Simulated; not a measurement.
Results of a calculation; reference values are marked as such.
All-electron atom: Am2+ in [Rn] 5f7 (the NIST ground configuration). Level of theory: Dirac Kohn-Sham, RPBE, spin-unpolarised, spherical densities, finite nucleus; open shells fill j = l - 1/2 first; Fermi nuclear charge, rms radius 5.9048 fm (a radial shooting solver on a logarithmic mesh with Libxc functionals).

Spin-orbit splittings of the eigenvalues, e(l+1/2) - e(l-1/2), with zeta = 2 splitting/(2l+1) and mean radii in bohr:

shell	occ.	splitting (eV)	zeta (eV)	<r> j=l-1/2	<r> j=l+1/2
2p	6	4494	2996	0.04333	0.05398
3p	6	1044	696.1	0.1314	0.1505
3d	10	208.0	83.21	0.1295	0.1351
4p	6	276.6	184.4	0.3015	0.3387
4d	10	50.35	20.14	0.3341	0.3451
4f	14	13.48	3.852	0.3313	0.3367
5p	6	67.86	45.24	0.6498	0.7295
5d	10	10.09	4.038	0.8099	0.8380
5f	7	1.158	0.3308	1.314	1.362
6p	6	10.59	7.063	1.556	1.806

The run behind this needed 0.23 s of wall time on one thread (processor not recorded).
